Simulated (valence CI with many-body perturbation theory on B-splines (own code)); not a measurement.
The numbers below are computed, except where a source is named.
# Sensitivity of CI+MBPT for Lr⁹⁶⁺

Level of theory: valence CI with perturbative core correlation (CI+MBPT): five valence electrons over a frozen Dirac-Fock core [He], a basis of 6 s, 6 p, 5 d, 3 f, 1 g functions for each j, with the one-electron correlation potential Σ1, the two-electron term Σ2, the three-electron term Σ3, Breit, model QED; selected CI, second order for the rest, scaled by the run's own slope (own B-spline code, finite nucleus).

No measured spectrum was set against this ion. As an estimate, large intervals hold to a few tenths of a per cent, small ones and those within an open d or f shell to about a per cent. Among the levels kept, up to 1700 cm⁻¹ of a level comes from second order outside the variational space, and about a tenth of that is noise between levels of different J, which matters for small intervals.

The reference run has the lowest level (2s^2 2p1/2^2 2p3/2) J=3/2 and an ionisation energy of 33900.9 eV. Its largest variational space holds 10000 state functions.

Levels are named by their leading jj configuration (3d3/2^4 stands for four electrons in 3d with j = 3/2), which in mixed levels can hold well under half, so a name can repeat and another be missing. Letters in brackets count levels of one name in rising energy.

Changed runs:
A. screening of Σ1 on → off
B. core polarisation of operators on → off
C. logarithmic knot step 0.27 → 0.4
D. start configuration 2s2 2p3 → 2s2 3p3 (bad on purpose)

Excitation energies of the reference run in eV, and shifts in cm⁻¹:

| Level | Reference | A | B | C |
| --- | --- | --- | --- | --- |
| (2s^2 2p1/2 2p3/2^2) J=3/2 | 7029 | +1.9 | 0 | -16 |
| (2s^2 2p1/2 2p3/2^2) J=5/2 | 7046 | +1.9 | 0 | -15 |
| (2s^2 2p1/2 2p3/2^2) J=1/2 | 7143 | +1.9 | 0 | -15 |
| (2s 2p1/2^2 2p3/2^2) J=5/2 | 7625 | -0.4 | 0 | +76 |
| (2s 2p1/2^2 2p3/2^2) J=1/2 | 7801 | -0.4 | 0 | +77 |
| (2s 2p1/2^2 2p3/2^2) J=3/2 | 7803 | -0.4 | 0 | +77 |
| (2s^2 2p3/2^3) J=3/2 | 14210 | +3.9 | 0 | -30 |
| (2s 2p1/2 2p3/2^3) J=3/2 [a] | 14715 | +1.6 | 0 | +56 |
| (2s 2p1/2 2p3/2^3) J=5/2 | 14756 | +1.6 | 0 | +58 |
| (2s 2p1/2 2p3/2^3) J=3/2 [b] | 14884 | +1.6 | 0 | +59 |
| (2s 2p1/2 2p3/2^3) J=1/2 | 14884 | +1.6 | 0 | +59 |
| (2p1/2^2 2p3/2^3) J=3/2 | 15543 | -0.7 | 0 | +132 |
| Ionisation energy (eV) | 33900.9 | -0.0007 | 0 | +0.0001 |

No effect on these energies: B.

Run D: It gave no result: the start configuration must fill the lowest shells above the core. The program said: "3p is not the lowest shell of its kind above the core".

Cost: 3 of the runs behind this needed 8.1 to 8.5 s of wall time each, on one thread of Arm Neoverse V2. The hosts were shared with other jobs, which can slow a run.
